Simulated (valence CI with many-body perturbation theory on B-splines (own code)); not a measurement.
**Sensitivity of CI+MBPT for Dy27+**

Computed by relativistic CI+MBPT: three valence electrons over a frozen Dirac-Fock core [Kr], a basis of 6 s, 6 p, 5 d, 5 f, 1 g functions for each j, with the one-electron correlation potential Σ1, the two-electron term Σ2, the three-electron term Σ3, Breit, model QED; selected CI, second order for the rest, scaled by the run's own slope (own B-spline code, finite nucleus).

No measured spectrum was set against this ion. As an estimate, large intervals hold to a few tenths of a per cent, small ones and those within an open d or f shell to about a per cent. Only levels of the ground parity were solved; by the run's estimate the other parity begins above the list, which can be wrong where configurations are misplaced.

The reference run has the lowest level (4d3/2^3) J=3/2 and an ionisation energy of 969.568 eV. Its largest variational space holds 2574 state functions.

Levels are named by their leading jj configuration (3d3/2^4 stands for four electrons in 3d with j = 3/2), which in mixed levels can hold well under half, so a name can repeat and another be missing. Letters in brackets count levels of one name in rising energy.

Changed runs:
A. Breit term on → off; QED terms on → off; scale of Σ2 1 → 0.8
B. natural orbitals for correlation on → off
C. box radius (bohr) 5.3331 → 6.95; averaging of valence orbitals over low configurations on → off
D. highest l in the core sums 6 → 2 (bad on purpose)

Excitation energies of the reference run in cm⁻¹, and shifts in cm⁻¹:

```csv
Level,Reference,A,B,C,D
(4d3/2^2 4d5/2) J=5/2 [a],56186,+1519,-315,+21,+2245
(4d3/2^2 4d5/2) J=3/2,74743,+1446,+116,+0.3,+244
(4d3/2^2 4d5/2) J=7/2,79111,+2220,-85,+14,+3152
(4d3/2^2 4d5/2) J=9/2,84273,+2526,+75,+9.4,+4748
(4d3/2^2 4d5/2) J=1/2,86293,+1685,+209,-3.2,-236
(4d3/2^2 4d5/2) J=5/2 [b],130148,+2220,+404,-17,-539
(4d3/2 4d5/2^2) J=7/2 [a],138621,+3185,-76,+15,+3499
(4d3/2 4d5/2^2) J=9/2,147024,+3767,-120,+20,+5189
(4d3/2 4d5/2^2) J=3/2 [a],159579,+2863,+209,-4.9,-435
(4d3/2 4d5/2^2) J=1/2,166387,+3054,+397,-12,-742
(4d3/2 4d5/2^2) J=11/2,172689,+4478,+238,+10,+7597
(4d3/2 4d5/2^2) J=5/2 [a],177969,+3302,+551,-16,+1272
Ionisation energy (eV),969.568,+0.122,-0.088,+0.006,-1.388
```

Time and hardware: 5 timed runs behind this took 19 to 37 s of wall time each (median 37 s), on one thread of Arm Neoverse V1. The hosts were shared with other jobs, which can slow a run.
